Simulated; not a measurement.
Species: C₃H₃, SMILES `C1=C[CH-]1` (charge -1, multiplicity 1).

**Question.** Give a relaxed geometry from B3LYP-D3(BJ)/def2-TZVP run with an electronic-structure code.

**Answer.** This is not unique; one that fits is the end point of this relaxation (other conformers can exist; outside a Z-matrix the atoms follow the SMILES, hydrogens last).
Z-matrix (Å, degrees):
```
C
C 1 1.2917
H 1 1.0855 2 143.34
H 2 1.0855 1 143.34 3 0.00
C 2 1.5847 4 146.71 1 143.39
H 5 1.1215 2 105.77 4 105.72
```
